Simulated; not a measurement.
By single points with PBE-D3(BJ)/def2-SVP this is an excited spin state. This state lies 1.33 eV above the relaxed state of multiplicity 2.

Species: Co phthalocyanine, multiplicity 4 (charge 0, multiplicity 4).

These are PBE-D3(BJ)/def2-SVP values and carry that method's errors. No frequencies were computed at this level.

Input:
```yaml
crystal:
  periodic: [false, false, false]
  atoms:
    - { symbol: Co, position_ang: [-0.000038, 0.000112, -0.002107] }
    - { symbol: N, position_ang: [1.899633, -0.000403, -0.00098] }
    - { symbol: N, position_ang: [2.358954, 2.35863, -0.000433] }
    - { symbol: C, position_ang: [2.72316, 1.100711, -0.000003] }
    - { symbol: C, position_ang: [2.722206, -1.101214, -0.000311] }
    - { symbol: C, position_ang: [4.106685, 0.701953, 0.001468] }
    - { symbol: C, position_ang: [4.106197, -0.703353, 0.001204] }
    - { symbol: C, position_ang: [5.29422, 1.417354, 0.003257] }
    - { symbol: C, position_ang: [5.292863, -1.420007, 0.002605] }
    - { symbol: C, position_ang: [6.475575, 0.695463, 0.004799] }
    - { symbol: C, position_ang: [6.475006, -0.699325, 0.004442] }
    - { symbol: H, position_ang: [5.285527, 2.495603, 0.003589] }
    - { symbol: H, position_ang: [5.282843, -2.498251, 0.002358] }
    - { symbol: H, position_ang: [7.419985, 1.219631, 0.006303] }
    - { symbol: H, position_ang: [7.418907, -1.224358, 0.005646] }
    - { symbol: N, position_ang: [0.000112, 1.900023, -0.000697] }
    - { symbol: N, position_ang: [-2.358186, 2.35963, 0.000359] }
    - { symbol: C, position_ang: [-1.100469, 2.72305, -0.000257] }
    - { symbol: C, position_ang: [1.10173, 2.722898, -0.000868] }
    - { symbol: C, position_ang: [-0.701657, 4.10733, -0.00051] }
    - { symbol: C, position_ang: [0.703414, 4.10708, -0.001046] }
    - { symbol: C, position_ang: [-1.41753, 5.294291, -0.000274] }
    - { symbol: C, position_ang: [1.419734, 5.29383, -0.001402] }
    - { symbol: C, position_ang: [-0.695979, 6.476123, -0.00055] }
    - { symbol: C, position_ang: [0.698619, 6.475858, -0.001114] }
    - { symbol: H, position_ang: [-2.495763, 5.285243, 0.000133] }
    - { symbol: H, position_ang: [2.497958, 5.284185, -0.001772] }
    - { symbol: H, position_ang: [-1.220492, 7.420295, -0.000372] }
    - { symbol: H, position_ang: [1.223482, 7.419862, -0.001324] }
    - { symbol: N, position_ang: [-1.899745, 0.000678, -0.002023] }
    - { symbol: N, position_ang: [-2.358994, -2.358442, -0.003906] }
    - { symbol: C, position_ang: [-2.723122, -1.100493, -0.003331] }
    - { symbol: C, position_ang: [-2.722406, 1.101435, -0.000298] }
    - { symbol: C, position_ang: [-4.106668, -0.701874, -0.002748] }
    - { symbol: C, position_ang: [-4.106397, 0.703426, -0.000192] }
    - { symbol: C, position_ang: [-5.293953, -1.417677, -0.003671] }
    - { symbol: C, position_ang: [-5.293313, 1.419664, 0.001967] }
    - { symbol: C, position_ang: [-6.475534, -0.696167, -0.001675] }
    - { symbol: C, position_ang: [-6.475246, 0.698623, 0.001251] }
    - { symbol: H, position_ang: [-5.284789, -2.495932, -0.005885] }
    - { symbol: H, position_ang: [-5.283803, 2.497917, 0.004248] }
    - { symbol: H, position_ang: [-7.419818, -1.220556, -0.002291] }
    - { symbol: H, position_ang: [-7.419279, 1.223432, 0.00309] }
    - { symbol: N, position_ang: [-0.000241, -1.899795, -0.002556] }
    - { symbol: N, position_ang: [2.358076, -2.359423, -0.000699] }
    - { symbol: C, position_ang: [1.100352, -2.72282, -0.00158] }
    - { symbol: C, position_ang: [-1.101789, -2.72273, -0.002992] }
    - { symbol: C, position_ang: [0.701654, -4.107081, -0.001219] }
    - { symbol: C, position_ang: [-0.703423, -4.106917, -0.00206] }
    - { symbol: C, position_ang: [1.417653, -5.293936, 0.000353] }
    - { symbol: C, position_ang: [-1.419602, -5.293757, -0.001175] }
    - { symbol: C, position_ang: [0.69626, -6.475831, 0.001305] }
    - { symbol: C, position_ang: [-0.698345, -6.475711, 0.000587] }
    - { symbol: H, position_ang: [2.495898, -5.284623, 0.000947] }
    - { symbol: H, position_ang: [-2.497827, -5.284337, -0.001585] }
    - { symbol: H, position_ang: [1.220894, -7.419944, 0.002642] }
    - { symbol: H, position_ang: [-1.223089, -7.419774, 0.001554] }
basis:
  gaussian: { orbitals: def2-svp }
hamiltonian:
  xc: pbe
  dispersion: d3bj
relax:
  max_steps: 150
  f_tol: 0.02
scf:
  lower_state_search: light
magnetization:
  spin_polarized: true
  initial_magnetization: 3
```

Output:

```
[...]
reference -82898.08050227 eV, -3046.4482681214 hartree; 147, 144 occupied and 524, 527 virtual orbitals, 7746 factors
relax step  21: F+E_penalty+E_count = -82900.69130488 eV  Δ(F+E_penalty+E_count) = -1.647e-4 eV  max|allowed force component| = 3.583e-2 eV/Å  Δτ_max = 0.0009 Å  (176 SCF iters, accepted)
these checks for a lower state are left out or cut short: starts, cluster_reference, orbital_swaps, neighbouring_geometries, increment
7746 factors; their error is unknown
mean field evaluation 768: about -82898.0806 eV, gradient 8.7e-5 eV
mean field -82898.08059392 eV, -3046.4482714895 hartree, gradient 2.5e-8 eV, S^2 3.763065; 0 other end points of the search recorded, 0 dependent functions left out
reference -82898.08068769 eV, -3046.4482749355 hartree; 147, 144 occupied and 524, 527 virtual orbitals, 7746 factors
relax step  22: F+E_penalty+E_count = -82900.69147177 eV  Δ(F+E_penalty+E_count) = -1.669e-4 eV  max|allowed force component| = 3.619e-2 eV/Å  Δτ_max = 0.0009 Å  (199 SCF iters, accepted)
these checks for a lower state are left out or cut short: starts, cluster_reference, orbital_swaps, neighbouring_geometries, increment
7746 factors; their error is unknown
mean field evaluation 800: about -82893.4174 eV, gradient 1.3e-4 eV
mean field -82893.41738994 eV, -3046.2769019041 hartree, gradient 1.9e-6 eV, S^2 3.772654; 0 other end points of the search recorded, 0 dependent functions left out
reference -82893.41748377 eV, -3046.2769053522 hartree; 147, 144 occupied and 524, 527 virtual orbitals, 7746 factors
relax step  23: F+E_penalty+E_count = -82896.01868242 eV  Δ(F+E_penalty+E_count) = +4.673e0 eV  max|allowed force component| = 1.080e1 eV/Å  Δτ_max = 0.1959 Å  (164 SCF iters, rejected (line search))
these checks for a lower state are left out or cut short: starts, cluster_reference, orbital_swaps, neighbouring_geometries, increment
7746 factors; their error is unknown
mean field -82898.08082643 eV, -3046.4482800341 hartree, gradient 2.5e-7 eV, S^2 3.762863; 0 other end points of the search recorded, 0 dependent functions left out
reference -82898.08092021 eV, -3046.4482834803 hartree; 147, 144 occupied and 524, 527 virtual orbitals, 7746 factors
relax step  24: F+E_penalty+E_count = -82900.69162242 eV  Δ(F+E_penalty+E_count) = -1.507e-4 eV  max|allowed force component| = 5.375e-2 eV/Å  Δτ_max = 0.0037 Å  (179 SCF iters, accepted)
these checks for a lower state are left out or cut short: starts, cluster_reference, orbital_swaps, neighbouring_geometries, increment
7746 factors; their error is unknown
mean field evaluation 832: about -82898.6388 eV, gradient 7.4e-1 eV
mean field -82898.08109812 eV, -3046.4482900183 hartree, gradient 7.8e-8 eV, S^2 3.762603; 0 other end points of the search recorded, 0 dependent functions left out
reference -82898.08119190 eV, -3046.4482934647 hartree; 147, 144 occupied and 524, 527 virtual orbitals, 7746 factors
relax step  25: F+E_penalty+E_count = -82900.69185054 eV  Δ(F+E_penalty+E_count) = -2.281e-4 eV  max|allowed force component| = 4.361e-2 eV/Å  Δτ_max = 0.0022 Å  (179 SCF iters, accepted)
these checks for a lower state are left out or cut short: starts, cluster_reference, orbital_swaps, neighbouring_geometries, increment
7746 factors; their error is unknown
mean field evaluation 864: about -82898.0462 eV, gradient 1.0e-5 eV
mean field -82898.04622537 eV, -3046.4470084686 hartree, gradient 1.9e-7 eV, S^2 3.761177; 0 other end points of the search recorded, 0 dependent functions left out
reference -82898.04631917 eV, -3046.4470119156 hartree; 147, 144 occupied and 524, 527 virtual orbitals, 7746 factors
relax step  26: F+E_penalty+E_count = -82900.65659953 eV  Δ(F+E_penalty+E_count) = +3.525e-2 eV  max|allowed force component| = 9.225e-1 eV/Å  Δτ_max = 0.0240 Å  (174 SCF iters, rejected (line search))
these checks for a lower state are left out or cut short: starts, cluster_reference, orbital_swaps, neighbouring_geometries, increment
7746 factors; their error is unknown
mean field -82898.08136293 eV, -3046.4482997500 hartree, gradient 7.4e-8 eV, S^2 3.762329; 0 other end points of the search recorded, 0 dependent functions left out
reference -82898.08145671 eV, -3046.4483031962 hartree; 147, 144 occupied and 524, 527 virtual orbitals, 7746 factors
relax step  27: F+E_penalty+E_count = -82900.69213349 eV  Δ(F+E_penalty+E_count) = -2.829e-4 eV  max|allowed force component| = 2.992e-2 eV/Å  Δτ_max = 0.0010 Å  (171 SCF iters, accepted)
these checks for a lower state are left out or cut short: starts, cluster_reference, orbital_swaps, neighbouring_geometries, increment
7746 factors; their error is unknown
mean field evaluation 896: about -82898.0791 eV, gradient 4.9e-4 eV
mean field -82898.07907589 eV, -3046.4482157029 hartree, gradient 1.4e-7 eV, S^2 3.761143; 0 other end points of the search recorded, 0 dependent functions left out
reference -82898.07916966 eV, -3046.4482191487 hartree; 147, 144 occupied and 524, 527 virtual orbitals, 7746 factors
relax step  28: F+E_penalty+E_count = -82900.68977291 eV  Δ(F+E_penalty+E_count) = +2.361e-3 eV  max|allowed force component| = 2.491e-1 eV/Å  Δτ_max = 0.0119 Å  (184 SCF iters, rejected (line search))
these checks for a lower state are left out or cut short: starts, cluster_reference, orbital_swaps, neighbouring_geometries, increment
7746 factors; their error is unknown
mean field -82898.08174371 eV, -3046.4483137432 hartree, gradient 2.4e-7 eV, S^2 3.761867; 0 other end points of the search recorded, 0 dependent functions left out
reference -82898.08183748 eV, -3046.4483171894 hartree; 147, 144 occupied and 524, 527 virtual orbitals, 7746 factors
relax step  29: F+E_penalty+E_count = -82900.69252039 eV  Δ(F+E_penalty+E_count) = -3.869e-4 eV  max|allowed force component| = 3.450e-2 eV/Å  Δτ_max = 0.0021 Å  (174 SCF iters, accepted)
these checks for a lower state are left out or cut short: starts, cluster_reference, orbital_swaps, neighbouring_geometries, increment
7746 factors; their error is unknown
mean field evaluation 928: about -82898.0818 eV, gradient 1.2e-2 eV
mean field -82898.08181822 eV, -3046.4483164814 hartree, gradient 3.0e-6 eV, S^2 3.761203; 0 other end points of the search recorded, 0 dependent functions left out
reference -82898.08191200 eV, -3046.4483199279 hartree; 147, 144 occupied and 524, 527 virtual orbitals, 7746 factors
relax step  30: F+E_penalty+E_count = -82900.69231389 eV  Δ(F+E_penalty+E_count) = +2.065e-4 eV  max|allowed force component| = 1.132e-1 eV/Å  Δτ_max = 0.0070 Å  (119 SCF iters, rejected (line search))
these checks for a lower state are left out or cut short: starts, cluster_reference, orbital_swaps, neighbouring_geometries, increment
7746 factors; their error is unknown
mean field -82898.08217689 eV, -3046.4483296626 hartree, gradient 8.9e-6 eV, S^2 3.761441; 0 other end points of the search recorded, 0 dependent functions left out
reference -82898.08227067 eV, -3046.4483331088 hartree; 147, 144 occupied and 524, 527 virtual orbitals, 7746 factors
relax step  31: F+E_penalty+E_count = -82900.69292048 eV  Δ(F+E_penalty+E_count) = -4.001e-4 eV  max|allowed force component| = 1.460e-2 eV/Å  Δτ_max = 0.0032 Å  (103 SCF iters, accepted)
7746 factors; their error is unknown
mean field evaluation 960: about -82842.3022 eV, gradient 1.2e2 eV
mean field evaluation 992: about -82897.9698 eV, gradient 5.6e-4 eV
mean field evaluation 1024: about -82898.0554 eV, gradient 2.2e-1 eV
mean field evaluation 1056: about -82897.5780 eV, gradient 7.7e0 eV
mean field evaluation 1088: about -82897.9842 eV, gradient 4.5e-1 eV
mean field evaluation 1120: about -82898.0123 eV, gradient 2.4e-2 eV
mean field evaluation 1152: about -82898.0808 eV, gradient 5.1e-1 eV
mean field -82898.08217689 eV, -3046.4483296626 hartree, gradient 8.9e-6 eV, S^2 3.761441; 11 other end points of the search recorded, 0 dependent functions left out
reference -82898.08227067 eV, -3046.4483331088 hartree; 147, 144 occupied and 524, 527 virtual orbitals, 7746 factors
Total energy: -82900.69301425 eV, -3046.5442761659 hartree
Atom 0 at     0.000001    -0.000006    -0.000272 Å, force     0.000024    -0.000033     0.000500 eV/Å
Atom 1 at     1.926830    -0.002589     0.000455 Å, force    -0.002447     0.011342     0.000527 eV/Å
Atom 2 at     2.386002     2.405379     0.001030 Å, force     0.014598     0.012542     0.000235 eV/Å
Atom 3 at     2.756540     1.119304     0.001136 Å, force    -0.006915    -0.014082    -0.000767 eV/Å
Atom 4 at     2.751594    -1.117039     0.000659 Å, force     0.013533    -0.009719    -0.000630 eV/Å
Atom 5 at     4.145597     0.709043     0.001720 Å, force     0.002829    -0.001115    -0.000290 eV/Å
Atom 6 at     4.143608    -0.708450     0.001370 Å, force    -0.001808     0.001442    -0.000236 eV/Å
Atom 7 at     5.349120     1.432238     0.002468 Å, force    -0.002413    -0.000425     0.001751 eV/Å
Atom 8 at     5.342147    -1.437945     0.001757 Å, force     0.001675    -0.000485     0.001788 eV/Å
Atom 9 at     6.548014     0.701982     0.003149 Å, force     0.000960     0.001095    -0.001109 eV/Å
Atom 10 at     6.545411    -0.714265     0.002790 Å, force    -0.002839     0.000208    -0.000841 eV/Å
Atom 11 at     5.338084     2.531910     0.002903 Å, force    -0.000092     0.000372    -0.000563 eV/Å
Atom 12 at     5.323812    -2.537521     0.001647 Å, force     0.000465    -0.000671    -0.000533 eV/Å
Atom 13 at     7.509795     1.236975     0.003786 Å, force     0.000042     0.000664     0.000305 eV/Å
Atom 14 at     7.504673    -1.253602     0.003205 Å, force     0.000346     0.000024     0.000164 eV/Å
Atom 15 at    -0.002102     1.928329    -0.000138 Å, force     0.012795    -0.005627     0.000426 eV/Å
Atom 16 at    -2.387344     2.408213    -0.000980 Å, force     0.002825    -0.009078     0.000119 eV/Å
Atom 17 at    -1.120621     2.753854    -0.000591 Å, force    -0.005772     0.013109    -0.000258 eV/Å
Atom 18 at     1.123905     2.757886     0.000400 Å, force    -0.011447    -0.003574    -0.000716 eV/Å
Atom 19 at    -0.701984     4.163592    -0.000546 Å, force     0.000924     0.002365    -0.000244 eV/Å
Atom 20 at     0.705090     4.164893     0.000045 Å, force    -0.002288     0.005606     0.000064 eV/Å
Atom 21 at    -1.433912     5.354041    -0.000969 Å, force     0.001052     0.001253     0.000379 eV/Å
Atom 22 at     1.432376     5.359187     0.000216 Å, force    -0.001708    -0.001171     0.001506 eV/Å
Atom 23 at    -0.708306     6.561573    -0.000662 Å, force     0.001214    -0.001598    -0.000774 eV/Å
Atom 24 at     0.701854     6.563395    -0.000065 Å, force     0.000097     0.001824    -0.000420 eV/Å
Atom 25 at    -2.533339     5.332959    -0.001470 Å, force    -0.000520     0.000121     0.000013 eV/Å
Atom 26 at     2.531897     5.343819     0.000884 Å, force     0.000206    -0.000697    -0.000539 eV/Å
Atom 27 at    -1.248625     7.520290    -0.001062 Å, force     0.000306     0.000481     0.000330 eV/Å
Atom 28 at     1.239028     7.523950     0.000127 Å, force     0.000263     0.000254     0.000034 eV/Å
Atom 29 at    -1.926826     0.002575    -0.000833 Å, force     0.002433    -0.011359     0.000328 eV/Å
Atom 30 at    -2.385999    -2.405393    -0.000814 Å, force    -0.014577    -0.012567     0.000105 eV/Å
Atom 31 at    -2.756537    -1.119319    -0.000941 Å, force     0.006924     0.014089    -0.000178 eV/Å
Atom 32 at    -2.751590     1.117025    -0.000977 Å, force    -0.013525     0.009763    -0.000525 eV/Å
Atom 33 at    -4.145594    -0.709058    -0.001238 Å, force    -0.002848     0.001125    -0.000005 eV/Å
Atom 34 at    -4.143604     0.708435    -0.001261 Å, force     0.001813    -0.001449     0.000321 eV/Å
Atom 35 at    -5.349117    -1.432251    -0.001444 Å, force     0.002397     0.000435    -0.000135 eV/Å
Atom 36 at    -5.342143     1.437932    -0.001455 Å, force    -0.001678     0.000478    -0.000500 eV/Å
Atom 37 at    -6.548011    -0.701994    -0.001648 Å, force    -0.000950    -0.001084    -0.000234 eV/Å
Atom 38 at    -6.545408     0.714254    -0.001718 Å, force     0.002843    -0.000221     0.001118 eV/Å
Atom 39 at    -5.338083    -2.531923    -0.001475 Å, force     0.000092    -0.000369     0.000179 eV/Å
Atom 40 at    -5.323805     2.537508    -0.001437 Å, force    -0.000471     0.000667     0.000020 eV/Å
Atom 41 at    -7.509793    -1.236986    -0.001741 Å, force    -0.000040    -0.000665    -0.000117 eV/Å
Atom 42 at    -7.504670     1.253591    -0.001718 Å, force    -0.000341    -0.000032    -0.000396 eV/Å
Atom 43 at     0.002105    -1.928344    -0.000288 Å, force    -0.012797     0.005657     0.000367 eV/Å
Atom 44 at     2.387346    -2.408227     0.000258 Å, force    -0.002749     0.009074     0.000377 eV/Å
Atom 45 at     1.120625    -2.753868    -0.000087 Å, force     0.005695    -0.013130    -0.000764 eV/Å
Atom 46 at    -1.123901    -2.757901    -0.000515 Å, force     0.011429     0.003588    -0.000649 eV/Å
Atom 47 at     0.701988    -4.163607    -0.000331 Å, force    -0.000928    -0.002380    -0.000233 eV/Å
Atom 48 at    -0.705086    -4.164908    -0.000551 Å, force     0.002285    -0.005604     0.000011 eV/Å
Atom 49 at     1.433916    -5.354057    -0.000249 Å, force    -0.001052    -0.001238     0.001787 eV/Å
Atom 50 at    -1.432372    -5.359202    -0.000690 Å, force     0.001709     0.001162     0.001012 eV/Å
Atom 51 at     0.708310    -6.561589    -0.000101 Å, force    -0.001213     0.001604    -0.002338 eV/Å
Atom 52 at    -0.701850    -6.563410    -0.000468 Å, force    -0.000109    -0.001820     0.000832 eV/Å
Atom 53 at     2.533343    -5.332977     0.000049 Å, force     0.000519    -0.000115    -0.000343 eV/Å
Atom 54 at    -2.531894    -5.343834    -0.000648 Å, force    -0.000201     0.000699    -0.000574 eV/Å
Atom 55 at     1.248629    -7.520306    -0.000083 Å, force    -0.000304    -0.000488     0.000523 eV/Å
Atom 56 at    -1.239024    -7.523965    -0.000387 Å, force    -0.000261    -0.000248    -0.000209 eV/Å
Dipole moment:     0.000003     0.000001     0.000153 e Å
```

Cost: roughly 7 core-hours.
